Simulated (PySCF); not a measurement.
An unknown is described by computed data only.

Elements present: C, H and N. Monoisotopic mass: 163.1361 u.

| Property | Result |
| --- | --- |
| NMR, other nuclei | isotropic shieldings of nuclei other than C and H, by class: -37 (1 N) ppm [GIAO PBE/pcSseg-1] |
| Rotational structure | rotational constants A, B, C: 1.496, 0.749, 0.640 GHz [PBE0-D3(BJ)/def2-SVP] |
| Triplet | lowest triplet excitation (Tamm–Dancoff): 6.21 eV [TDA PBE0/def2-SVPD] |
| Couplings | largest of the computed one-bond spin–spin couplings (means over like bonds): 13C–1H +138.9, 13C–1H +138.9, 13C–1H +138.7, 13C–1H +138.2, 13C–1H +138.0, 13C–1H +137.9, 13C–1H +135.5, 13C–1H +135.0 Hz [B3LYP/pcJ-1, spin–dipole term left out] |
| 13C NMR | chemical shifts (computed TMS as zero) by class: 124.3 (1 C), 49.3 (1 C), 46.8 (1 C), 43.5 (1 C), 42.9 (1 C), 41.5 (1 C), 33.6 (1 C), 32.4 (1 C), 30.5 (1 C), 28.3 (1 C), 24.6 (1 C) ppm [GIAO PBE/pcSseg-1] |
| UV, strongest line | among the 10 lowest singlet transitions: S6 at 8.14 eV (152 nm, f = 0.027) [TDDFT PBE0/def2-SVPD] |
| 1H NMR | chemical shifts (computed TMS as zero) by class: 2.61 (1 H), 2.07 (1 H), 2.07 (1 H), 1.85 (1 H), 1.83 (1 H), 1.79 (1 H), 1.71 (1 H), 1.62 (1 H), 1.52 (1 H), 1.50 (1 H), 1.47 (1 H), 1.42 (1 H), 1.42 (1 H), 1.37 (1 H), 1.31 (1 H), 1.24 (1 H), 1.07 (1 H) ppm [GIAO PBE/pcSseg-1] |

Electronic properties: PySCF, gas phase, density fitting. Levels stand in brackets. Isolated species at its PBE0-D3(BJ)/def2-SVP geometry (one conformer only). Each NMR value is the plain mean over a class of atoms that symmetry, rotation or inversion makes alike.

Question: Which formula fits the mass and the elements?

Answer: C11H17N (calculated 163.1361). No other formula that holds each of these elements comes within 0.0003 u with a fitting electron parity and a possible valence count.

Question: Give a SMILES that accounts for the data.

Answer: Numbering: `[N:1]#[C:2][C@H:3]1[CH2:4][CH2:5][CH2:6][C:7]2([CH2:8][CH2:9][CH2:10][CH2:11]2)[CH2:12]1`. Its formula, C11H17N, gives 4 degrees of unsaturation: 2 rings and 2 π bonds in the structure found. 11 carbons fall into 11 classes; from least to most shielded: nitrile carbon [C2] (124.3 ppm), ring CH2 carbon [C8] (49.3 ppm), ring CH2 carbon [C12] (46.8 ppm), sp3 carbon at a ring junction [C7] (43.5 ppm), ring CH2 carbon [C6] (42.9 ppm), ring CH2 carbon [C11] (41.5 ppm), ring CH2 carbon [C4] (33.6 ppm), ring CH2 carbon [C10] (32.4 ppm), ring CH2 carbon [C9] (30.5 ppm), sp3 carbon next to a nitrile [C3] (28.3 ppm), ring CH2 carbon [C5] (24.6 ppm). Hydrogen classes from least to most shielded: 1 H on an sp3 carbon next to a nitrile, C3 (2.61 ppm), 1 H on a ring CH2 carbon, C11 (2.07 ppm), 1 H on a ring CH2 carbon, C5 (2.07 ppm), 1 H on a ring CH2 carbon, C4 (1.85 ppm), 1 H on a ring CH2 carbon, C10 (1.83 ppm), 1 H on a ring CH2 carbon, C12 (1.79 ppm), 1 H on a ring CH2 carbon, C11 (1.71 ppm), 1 H on a ring CH2 carbon, C9 (1.62 ppm), 1 H on a ring CH2 carbon, C5 (1.52 ppm), 1 H on a ring CH2 carbon, C6 (1.50 ppm), 1 H on a ring CH2 carbon, C10 (1.47 ppm), 1 H on a ring CH2 carbon, C9 (1.42 ppm); 5 more classes are left out. The other shieldings belong to: -37 ppm, nitrile nitrogen [N1]. The couplings run between: +138.9 Hz, ring CH2 carbon [C10] and its hydrogen; +138.9 Hz, sp3 carbon next to a nitrile [C3] and its hydrogen; +138.7 Hz, ring CH2 carbon [C4] and its hydrogen; +138.2 Hz, ring CH2 carbon [C12] and its hydrogen; +138.0 Hz, ring CH2 carbon [C9] and its hydrogen; +137.9 Hz, ring CH2 carbon [C11] and its hydrogen; +135.5 Hz, ring CH2 carbon [C8] and its hydrogen; +135.0 Hz, ring CH2 carbon [C6] and its hydrogen. The optimised geometry has point group C1 and is an asymmetric top. Structure: `C1CC2(C[C@@H](C#N)C1)CCCC2`. The assignments are read from this structure; whether some other isomer fits the data as well wasn't checked. The mirror image fits equally.

Wall times with 29 atoms in the input: PBE/pcSseg-1 NMR shielding, 1.7 min; TDDFT PBE0/def2-SVPD, 2.7 min; PBE0-D3(BJ)/def2-SVP geometry optimisation, 3 min; B3LYP/pcJ-1 indirect spin-spin coupling, 4.6 min. They ran on 2 threads of Intel Xeon Platinum 8488C. This isn't a like-for-like benchmark. The hosts were shared with other jobs.
